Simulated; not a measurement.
Harmonic frequencies (cm⁻¹) at PBE0-D4/def2-TZVP from the program: 60, 66, 151, 242, 413, 498, 535, 612, 678, 764, 841, 860, 943, 949, 952, 1029, 1052, 1171, 1213, 1329, 1428, 1456, 1712, 2238, 2249, 3061, 3117, 3151, 3158, 3244.

Each molecule was computed in one conformer, which needn't be the lowest.

Task: Which molecule is it?
A. `CC(C)[Si]Cl`
B. `C=CC[SiH2]Cl`
C. `C[C@H]1[SiH2][C@@H]1Cl`
D. `[SiH3]/C=C\CCl`

Result: B.

Wall-clock times of runs on species here: PBE0-D4/def2-TZVP vibrational analysis (4 runs), 1.7 to 11 min each. They ran on 4 threads of various Arm Neoverse and Intel Xeon processors (where recorded). Some shared hosts; development build.
